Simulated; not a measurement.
Fm3+, 97 electrons, occupied as [Rn] 5f11 (the NIST ground configuration).

Method: scalar-relativistic Kohn-Sham, PBEsol, spin-polarised, spherical densities, point nucleus; open shells are filled with parallel spins first (spin-orbit coupling, left out, can overturn this in heavy ions); computed with a radial shooting solver on a logarithmic mesh with Libxc functionals.

Energy parts (eV):
part                       energy
total                  -944886.09
kinetic                1161185.69
electron-nucleus      -2435700.45
Hartree                 344378.36
exchange-correlation    -14749.69

Orbitals (lengths in bohr, moments of r in powers of bohr):
[
 {"orbital": "1s down", "occ.": "1", "eigenvalue (eV)": "-142979.8", "<r>": "0.01196", "<1/r>": "145.0"},
 {"orbital": "1s up", "occ.": "1", "eigenvalue (eV)": "-142979.8", "<r>": "0.01196", "<1/r>": "145.0"},
 {"orbital": "2s up", "occ.": "1", "eigenvalue (eV)": "-27651.42", "<r>": "0.05022", "<1/r>": "34.16"},
 {"orbital": "2s down", "occ.": "1", "eigenvalue (eV)": "-27651.40", "<r>": "0.05022", "<1/r>": "34.16"},
 {"orbital": "2p up", "occ.": "3", "eigenvalue (eV)": "-22171.65", "<r>": "0.04812", "<1/r>": "26.91"},
 {"orbital": "2p down", "occ.": "3", "eigenvalue (eV)": "-22171.63", "<r>": "0.04812", "<1/r>": "26.91"},
 {"orbital": "3s up", "occ.": "1", "eigenvalue (eV)": "-7183.671", "<r>": "0.1299", "<1/r>": "12.45"},
 {"orbital": "3s down", "occ.": "1", "eigenvalue (eV)": "-7183.233", "<r>": "0.1299", "<1/r>": "12.45"},
 {"orbital": "3p up", "occ.": "3", "eigenvalue (eV)": "-5693.489", "<r>": "0.1364", "<1/r>": "10.45"},
 {"orbital": "3p down", "occ.": "3", "eigenvalue (eV)": "-5693.022", "<r>": "0.1364", "<1/r>": "10.45"},
 {"orbital": "3d up", "occ.": "5", "eigenvalue (eV)": "-4577.094", "<r>": "0.1247", "<1/r>": "9.592"},
 {"orbital": "3d down", "occ.": "5", "eigenvalue (eV)": "-4576.719", "<r>": "0.1247", "<1/r>": "9.592"},
 {"orbital": "4s up", "occ.": "1", "eigenvalue (eV)": "-1937.304", "<r>": "0.2790", "<1/r>": "5.454"},
 {"orbital": "4s down", "occ.": "1", "eigenvalue (eV)": "-1937.008", "<r>": "0.2791", "<1/r>": "5.453"},
 {"orbital": "4p up", "occ.": "3", "eigenvalue (eV)": "-1453.027", "<r>": "0.3048", "<1/r>": "4.665"},
 {"orbital": "4p down", "occ.": "3", "eigenvalue (eV)": "-1452.771", "<r>": "0.3048", "<1/r>": "4.665"},
 {"orbital": "4d up", "occ.": "5", "eigenvalue (eV)": "-1027.845", "<r>": "0.3150", "<1/r>": "4.207"},
 {"orbital": "4d down", "occ.": "5", "eigenvalue (eV)": "-1027.559", "<r>": "0.3149", "<1/r>": "4.207"},
 {"orbital": "4f up", "occ.": "7", "eigenvalue (eV)": "-597.7849", "<r>": "0.3047", "<1/r>": "3.869"},
 {"orbital": "4f down", "occ.": "7", "eigenvalue (eV)": "-597.3516", "<r>": "0.3047", "<1/r>": "3.869"},
 {"orbital": "5s up", "occ.": "1", "eigenvalue (eV)": "-468.9922", "<r>": "0.5660", "<1/r>": "2.524"},
 {"orbital": "5s down", "occ.": "1", "eigenvalue (eV)": "-467.6820", "<r>": "0.5655", "<1/r>": "2.527"},
 {"orbital": "5p up", "occ.": "3", "eigenvalue (eV)": "-313.8021", "<r>": "0.6432", "<1/r>": "2.137"},
 {"orbital": "5p down", "occ.": "3", "eigenvalue (eV)": "-312.1582", "<r>": "0.6425", "<1/r>": "2.140"},
 {"orbital": "5d up", "occ.": "5", "eigenvalue (eV)": "-168.1585", "<r>": "0.7422", "<1/r>": "1.796"},
 {"orbital": "5d down", "occ.": "5", "eigenvalue (eV)": "-166.2873", "<r>": "0.7417", "<1/r>": "1.798"},
 {"orbital": "6s up", "occ.": "1", "eigenvalue (eV)": "-90.3835", "<r>": "1.234", "<1/r>": "1.078"},
 {"orbital": "6s down", "occ.": "1", "eigenvalue (eV)": "-88.8038", "<r>": "1.239", "<1/r>": "1.073"},
 {"orbital": "6p up", "occ.": "3", "eigenvalue (eV)": "-53.6559", "<r>": "1.543", "<1/r>": "0.8372"},
 {"orbital": "6p down", "occ.": "3", "eigenvalue (eV)": "-52.5523", "<r>": "1.554", "<1/r>": "0.8296"},
 {"orbital": "5f up", "occ.": "7", "eigenvalue (eV)": "-35.6879", "<r>": "1.056", "<1/r>": "1.254"},
 {"orbital": "5f down", "occ.": "4", "eigenvalue (eV)": "-33.9064", "<r>": "1.067", "<1/r>": "1.246"}
]

The highest occupied level is 5f down at -33.906 eV. For comparison, the ionisation energy in NIST's Atomic Spectra Database is 39.3 eV (semi-empirical). In exact Kohn-Sham theory the highest level is minus the ionisation energy, but local and semilocal functionals leave it too shallow, through self-interaction and a potential that decays too fast; potentials with the right tail come closer. Summed over all electrons, <r^2> = 48.07 bohr^2, which gives a Langevin (diamagnetic) susceptibility term of -38.1 x 10^-6 cm^3/mol. Spin moment in Bohr magnetons: 3. The density falls to 0.001 e/bohr^3 at r = 3.30 bohr.

Run time: the calculation behind this took 0.53 s (wall time) on one thread (processor not recorded).
